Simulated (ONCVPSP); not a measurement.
Pseudopotential generation for Ba (Z = 56): ONCV, LDA (Perdew-Zunger), scalar-relativistic.

* Element: Ba
* Generator: ONCVPSP 4.0.1
* Type: optimised norm-conserving Vanderbilt (ONCV)
* Functional: LDA (Perdew-Zunger)
* Relativity: scalar-relativistic
* Frozen core: [Kr] 4d10
* Valence charge: 10
* Reference configuration: 5s2 5p6 6s1 6p1
* Partial waves: 5s+6s: rc 3.05 bohr, ncon 5, nbas 8, qcut 5 1/bohr, 3 projectors, debl 2.5 Ha; 5p+6p: rc 2.50 bohr, ncon 4, nbas 8, qcut 7 1/bohr, 2 projectors; d scattering state at 0.27 Ha: rc 2.90 bohr, ncon 4, nbas 8, qcut 3.2 1/bohr, 2 projectors, debl 0.5 Ha
* Local potential: polynomial inside 2.25 bohr (lpopt 5, dvloc0 3 Ha)
* Core correction: none

In the d channel the program set the typed energies aside and used 0.050, 0.550 Ha.

All-electron outer shells of the reference configuration (LDA (Perdew-Zunger), scalar-relativistic, ld1.x):

| shell | level (eV) | outermost node (bohr) | outermost maximum (bohr) |
| --- | --- | --- | --- |
| 4d | -90.83 | 0.32 | 0.70 |
| 5s | -34.96 | 0.80 | 1.47 |
| 5p | -19.93 | 0.86 | 1.67 |
| 6s | -3.96 | 1.96 | 4.00 |
| 6p | -1.78 | 2.34 | 5.27 |

Results:

* Cutoffs needed: 12 Ha and 15 Ha (the cutoffs (Ha) at which the residual kinetic energy of the hardest occupied pseudo-wave falls to 1 and 0.1 mHa per electron)
* Ghost test: no bound ghost flagged; GHOST(+) flagged for p at 5.5 eV, s at 366.0 eV
* Largest excitation error: +2.7 meV (all-electron minus pseudo) for 5s2 5p5 6s2 6p0, out of 4 test configurations

Generation and tests took about 8.3 s on one core of a shared server CPU.
